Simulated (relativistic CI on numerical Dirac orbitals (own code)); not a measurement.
One change at a time: At⁵⁹⁺

Base calculation: Dirac-Coulomb-Breit CI, separate exchange-only KLI orbitals for each configuration, QED by a radiative potential, unscaled Slater integrals.

Configurations in the expansion (outside the closed core [Ne]): 3s2 3p6 3d8, 3s2 3p5 3d9, 3s2 3p4 3d10, 3s 3p6 3d9, 3p6 3d10, 3s 3p5 3d10, 3s2 3p6 3d7 4s, 3s2 3p6 3d7 4p, 3s2 3p4 3d9 4s, 3s2 3p6 3d7 4d, 3s2 3p4 3d9 4p, 3s2 3p5 3d8 4s, 3s2 3p6 3d7 4f, 3s2 3p4 3d9 4d, 3s2 3p5 3d8 4p, 3s 3p5 3d9 4s. Levels of other configurations are missing.

Variants: (1) P86 correlation estimate; (2) QED terms removed; (3) Breit term removed. Shifts of the energy above 3s2 3p6 3d8 3F_4, in eV, for the lowest level and the first level of each name with at least 55 % of one term (blank where a level changes its place among those of its configuration and J or its character, or is not in the variant):

| Level | Base | Δ(1) | Δ(2) | Δ(3) |
| --- | --- | --- | --- | --- |
| 3s2 3p6 3d8 3F_4 | 0.00 | 0.00 | 0.00 | 0.00 |
| 3s2 3p6 3d8 3F_3 | 128.77 | 0.00 | -0.32 | +2.03 |
| 3s2 3p6 3d8 1G_4 | 146.19 | 0.00 | -0.32 | +3.16 |
| 3s2 3p6 3d8 3P_1 | 147.01 | 0.00 | -0.32 | +0.57 |
| 3s2 3p6 3d8 3F_2 | 266.09 | 0.00 | -0.64 | +4.37 |
| 3s2 3p5 3d9 3F°_4 | 567.20 | +0.34 | +1.22 | +4.23 |
| 3s2 3p5 3d9 3D°_3 | 598.45 | +0.34 | +1.21 | +4.05 |
| 3s2 3p5 3d9 1P°_1 | 611.73 | +0.34 | +1.23 | +2.98 |
| 3s2 3p5 3d9 3P°_0 | 723.69 | +0.34 | +0.90 | +5.22 |
| 3s2 3p5 3d9 3F°_3 | 725.59 | +0.34 | +0.90 | +6.85 |
| 3s2 3p4 3d10 3P_2 | 1174.10 | +0.63 | +2.38 | +8.00 |
| 3s2 3p4 3d10 1S_0 | 1200.09 | +0.63 | +2.36 | +7.07 |
| 3s2 3p5 3d9 3F°_2 | 1324.08 | +0.34 | +0.51 | +12.95 |
| 3s 3p6 3d9 3D_3 | 1505.66 | +0.52 | +7.74 | +4.18 |

At this charge energies of transitions that change n are usually good to better than 1 %, and those within a shell (Δn = 0) to a few per cent.

Ionisation energy from the two ground configurations alone: base 6278.6 eV; P86 correlation estimate 6280.85 eV; Breit term removed 6283.69 eV. The NIST ASD value (theoretical) is 6279 eV.

LS names give the leading component of a level, which can be under half, so a name can repeat, a term be missing and a line seem to break the LS rules.

Time and hardware: 4 timed runs behind this took 0.99 to 1.6 s of wall time each, on one thread (processor not recorded).
